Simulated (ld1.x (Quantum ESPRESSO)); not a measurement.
# Cutoff test, U, TM

* Element: uranium
* Generator: ld1.x (Quantum ESPRESSO) 7.5
* Type: norm-conserving Troullier–Martins (Kleinman–Bylander form)
* Functional: PBE
* Relativity: scalar-relativistic
* Frozen core: [Xe] 4f14
* Valence charge: 24
* Reference configuration: 5d10 5f3 6s2 6p6 6d1 7s1 7p1
* Partial waves: 6p (bound): rc 2.35 bohr; 5d (bound): rc 1.20 bohr; 5f (bound): rc 1.45 bohr; 6s (bound): rc 1.45 bohr
* Local potential: the s channel
* Core correction: Bessel-smoothed model core inside 0.90 bohr

Occupied shells without a wave of their own: 6d, 7p, 7s. They enter only through the test configuration that unscreens the potential, and ld1.x also counts them in the model core charge.

The pseudo-atom Hamiltonian at the reference potential is diagonalised in spherical Bessel functions j_l(qr) that vanish at 20 bohr, with q² up to the cutoff. All-electron valence levels (Ry): 6p -1.8106, 7p -0.1318, 5d -7.3764, 6d -0.2494, 5f -0.3464, 6s -3.6212, 7s -0.3735.

**Question.** How do the lowest levels (Ry) of each channel move with the cutoff, and are there ghosts?

**Answer.**

| cutoff (Ry) | p #1 | p #2 | d #1 | d #2 | f #1 | s #1 | s #2 | s #3 | Σ f·Δε (mRy) |
| --- | --- | --- | --- | --- | --- | --- | --- | --- | --- |
| 8 | -1.7789 | -0.1303 | -1.0740 | -0.0046 | 0.0693 | -3.0379 | -0.2912 | -0.0170 | 65913.1 |
| 15 | -1.7991 | -0.1321 | -2.2635 | -0.0290 | 0.0691 | -3.4875 | -0.3532 | -0.0275 | 52909.2 |
| 30 | -1.8098 | -0.1336 | -4.9848 | -0.1195 | 0.0686 | -3.5788 | -0.3734 | -0.0309 | 25335.4 |
| 45 | -1.8106 | -0.1336 | -6.7847 | -0.1862 | 0.0596 | -3.6120 | -0.3771 | -0.0314 | 7168.3 |
| 60 | -1.8106 | -0.1336 | -7.2974 | -0.1974 | -0.1462 | -3.6194 | -0.3786 | -0.0317 | 1396.1 |
| 90 | -1.8106 | -0.1336 | -7.3749 | -0.1982 | -0.3338 | -3.6208 | -0.3787 | -0.0317 | 54.9 |
| 140 | -1.8106 | -0.1336 | -7.3763 | -0.1982 | -0.3463 | -3.6212 | -0.3788 | -0.0317 | 2.4 |
| 200 | -1.8106 | -0.1336 | -7.3765 | -0.1982 | -0.3464 | -3.6212 | -0.3788 | -0.0317 | 0.0 |
| 400 | -1.8106 | -0.1336 | -7.3765 | -0.1982 | -0.3464 | -3.6212 | -0.3788 | -0.0317 | 0.0 |

Result: no extra level below or beside the all-electron valence levels (p, d, f, s tested); 10 mRy is reached at 120 Ry and 1 mRy at 160 Ry.

The potential misses its own reference levels by up to 0.7 eV. ld1.x takes every shell without a wave as core, so the model core holds the 6d, 7p, 7s electrons as well and exchange and correlation see them twice. This cancels in the reference configuration, but the file is broken for other ones, and its errors say nothing about a proper core correction. 3 of 7 tests not solved or not reliable.

Time and hardware: the run behind this took 6.4 s (wall time) on one thread (processor not recorded).
